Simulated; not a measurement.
Results of a calculation; reference values are marked as such.
Coulomb parameter of the 5f shell of neutral americium in the model configuration [Rn] 5f6 6d1 7s2, as a second difference U = [E(n + 0.25) + E(n - 0.25) - 2 E(n)] / (0.25)^2 with all orbitals relaxed. "Bare": the charge of the atom changes with n. "Screened": the 6d shell takes up the change at fixed total charge, which measures U(5f,5f) + U(6d,6d) - 2 U(5f,6d). Level of theory: scalar-relativistic Kohn-Sham, LDA (Slater exchange, Perdew-Wang correlation), spin-unpolarised, spherical densities, point nucleus (a radial shooting solver on a logarithmic mesh with Libxc functionals).

case                     configuration  E - E(n) (eV)
start                 [Rn] 5f6 6d1 7s2          0.000
bare +0.25         [Rn] 5f6.25 6d1 7s2         -1.234
bare -0.25         [Rn] 5f5.75 6d1 7s2          1.872
screened +0.25  [Rn] 5f6.25 6d0.75 7s2         -0.894
screened -0.25  [Rn] 5f5.75 6d1.25 7s2          1.061

U(bare) = 10.198 eV, U(screened by 6d) = 2.670 eV, against the Slater integral F0(5f,5f) = 19.488 eV with frozen orbitals. The step up makes a negative ion, whose loosely bound charge lowers the bare value.

Run times: 5 timed runs behind this took 0.17 to 0.21 s of wall time each (median 0.18 s), on one thread (processor not recorded).
